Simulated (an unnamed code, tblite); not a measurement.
Forces on trans-PtH(phosphinine)2Cl (C₁₀H₁₁ClP₂Pt) at its PBE-D4/def2-SVP geometry. Total charge 0; singlet.

In the def2 sets Pt takes a core potential; there is no spin–orbit coupling. The xTB rows come from tblite. The restricted singlet is unstable towards broken spin symmetry in Hartree–Fock (as tested in another run); at PBE-D4/def2-TZVP this wasn't settled.

GFN1-xTB (tblite), largest force 1.02 eV/Å:

```xyz
25
positions Å, forces eV/Å
Pt    0.004    0.020   -0.001   -0.129   -0.795    0.078
H     0.254    1.577   -0.153   -0.021   -0.136    0.014
P    -1.705    0.478    1.410    0.311   -0.075   -0.256
C    -2.724   -0.697    2.169    0.042    0.287   -0.014
C    -3.762   -0.331    3.032    0.006    0.015   -0.004
C    -4.076    1.001    3.363    0.255   -0.048   -0.211
C    -3.372    2.107    2.855   -0.022   -0.081    0.014
C    -2.290    2.007    1.970   -0.108   -0.232    0.075
H    -2.502   -1.750    1.932   -0.274    0.520    0.248
H    -4.370   -1.135    3.478    0.274    0.412   -0.197
H    -4.914    1.186    4.052    0.417   -0.095   -0.344
H    -3.689    3.115    3.170    0.127   -0.492   -0.132
H    -1.781    2.915    1.609   -0.337   -0.413    0.250
Cl   -0.383   -2.378    0.232    0.161    1.001   -0.098
P     1.726   -0.351   -1.421   -0.313    0.080    0.258
C     2.286   -1.904   -1.941    0.054    0.282   -0.032
C     3.360   -2.047   -2.824    0.000    0.017    0.000
C     4.081   -0.967   -3.367   -0.251    0.070    0.208
C     3.790    0.378   -3.074   -0.005   -0.083    0.000
C     2.760    0.787   -2.217    0.025   -0.263   -0.032
H     1.741   -2.771   -1.532    0.421    0.353   -0.329
H     3.660   -3.070   -3.111   -0.117    0.505    0.116
H     4.912   -1.184   -4.055   -0.415    0.104    0.343
H     4.408    1.159   -3.547   -0.278   -0.395    0.210
H     2.584    1.858   -2.030    0.176   -0.536   -0.166
```

GFN2-xTB (tblite), largest force 0.79 eV/Å:

```
Pt 0.081 0.509 -0.050
H -0.123 -0.772 0.076
P -0.009 -0.243 -0.001
C -0.351 0.091 0.292
C 0.116 0.053 -0.090
C 0.276 -0.052 -0.228
C 0.114 -0.167 -0.102
C -0.403 0.160 0.338
H -0.278 0.563 0.254
H 0.341 0.503 -0.246
H 0.515 -0.119 -0.425
H 0.162 -0.613 -0.168
H -0.357 -0.472 0.262
Cl 0.125 0.773 -0.075
P -0.070 -0.225 0.049
C 0.352 -0.080 -0.291
C -0.089 0.103 0.076
C -0.272 0.076 0.226
C -0.158 -0.100 0.125
C 0.425 -0.038 -0.348
H 0.439 0.391 -0.342
H -0.149 0.620 0.147
H -0.513 0.127 0.424
H -0.349 -0.491 0.265
H 0.175 -0.599 -0.168
```

PBE-D4/def2-TZVP (unnamed code), largest force 0.35 eV/Å:

```
Pt -0.025 -0.152 0.015
H -0.014 -0.097 0.011
P -0.025 0.010 0.022
C -0.015 0.015 0.014
C 0.026 0.014 -0.020
C 0.047 0.005 -0.038
C 0.004 -0.038 -0.006
C -0.024 0.007 0.020
H -0.094 0.321 0.093
H 0.166 0.233 -0.121
H 0.238 -0.051 -0.196
H 0.081 -0.284 -0.083
H -0.157 -0.274 0.111
Cl 0.035 0.214 -0.022
P 0.024 0.002 -0.021
C 0.017 0.007 -0.014
C -0.019 0.025 0.016
C -0.042 0.022 0.036
C -0.016 -0.031 0.011
C 0.025 -0.003 -0.021
H 0.192 0.253 -0.146
H -0.076 0.291 0.074
H -0.236 0.062 0.195
H -0.168 -0.225 0.128
H 0.055 -0.325 -0.059
```

Wall time with 25 atoms in the input: PBE-D4/def2-TZVP single point in the unnamed code, 36 s on 6 threads, on AMD EPYC. Time covers all that its run computed. The hosts were shared with other jobs. The unnamed code was a development build.
